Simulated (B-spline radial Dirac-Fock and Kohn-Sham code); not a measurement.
**Auger decay of the M2 hole in Cf⁺**

System: the Cf⁺ ion, 1s2 2s2 2p6 3s2 3p6 3d10 4s2 4p6 4d10 4f14 5s2 5p6 5d10 5f10 6s2 6p6 7s1.

These are calculated numbers from an atomic code on a B-spline grid; the model is independent-particle radiative and Coulomb Auger rates from relativistic LDA hole-state orbitals, with Dirac-Fock energies. Kinetic energies are configuration averages from the vacuum level; the two-hole energies are estimated from single-hole states.

```csv
transition,kinetic energy (eV),width (meV),share (%)
M2-M3N4,174.7,176,1.1
M2-M4N2,175.7,851,5.5
M2-M5N1,222.1,119,0.8
M2-M3N5,236.3,323,2.1
M2-M5N2,411.9,957,6.2
M2-M4N3,514.1,469,3.0
M2-M3N6,631.7,470,3.0
M2-M3N7,649.2,366,2.4
M2-M4N4,815.3,274,1.8
M2-M4N5,874.5,508,3.3
M2-M4N6,1273.7,2690,17.3
M2-M4N7,1288.0,4260,27.4
M2-M4O1,1410.3,212,1.4
M2-M4O2,1490.2,177,1.1
M2-M5N6,1508.1,160,1.0
M2-M4O3,1575.6,112,0.7
M2-M5O2,1726.9,148,1.0
M2-M4O6,1837.7,159,1.0
M2-M4O7,1839.5,260,1.7
M2-N2N3,3379.5,159,1.0
M2-N2N4,3684.7,164,1.1
M2-N2N5,3738.9,253,1.6
M2-N2N7,4151.1,170,1.1
M2-N6N7,5243.6,178,1.1
```

Coster-Kronig rates are the weakest part of this model and often come out 1.5 to 2.5 times too large. The listed channels hold 88 % of the non-radiative rate. Summed by principal shells, of 15.5 eV in all: MMN 76.4 %, MMO 10.5 %, MNN 9.0 %, MNO 2.7 %, MMP 0.9 %, MNP 0.3 %.
